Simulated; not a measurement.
Reactions of `[SiH3]BCS[SiH3]`.

Isolated molecules relaxed with PBE0-D4/def2-TZVP; ΔE leaves out vibrations. CBS: MP2 limit from def2 TZ/QZ plus the TZ coupled-cluster correction, frozen cores. This one scheme is used for every species. Functionals use def2-TZVPP. One conformer a species, not always the lowest.

```json
{"reaction": "`[SiH3]BCS[SiH3]` + `[SiH3][AlH][SH]` → `[SiH3][BH][AlH][SiH3]` + `[SiH3]SCS`", "CCSD(T)/CBS(def2) (kcal/mol)": "46.3"}
{"reaction": "`[SiH3]BCS[SiH3]` + `N[SiH2]OCO` → `OCOB[SiH3]` + `N[SiH2]CS[SiH3]`", "CCSD(T)/CBS(def2) (kcal/mol)": "-6.7"}
{"reaction": "`[SiH3]BCS[SiH3]` + `OCO` → `OCOB[SiH3]` + `CS[SiH3]`", "CCSD(T)/CBS(def2) (kcal/mol)": "?"}
{"reaction": "`[SiH3]BCS[SiH3]` + `BSCN` → `NCS[SiH3]` + `BSCB[SiH3]`", "CCSD(T)/CBS(def2) (kcal/mol)": "0.5"}
```

(1) Fill in the missing values. (Estimate.)

Largest T1 diagnostic: 0.014, for `BSCB[SiH3]`.

Results:

(1) The calculation gave: `[SiH3]BCS[SiH3]` + `OCO` → `OCOB[SiH3]` + `CS[SiH3]`: -30.9 kcal/mol.

Wall times of runs on species here: PBE0-D4/def2-TZVP vibrational analysis (6 runs), 39 s to 3.5 min each. They ran on 2 to 4 threads of various Arm Neoverse and Intel Xeon processors. Shared hosts; development build.
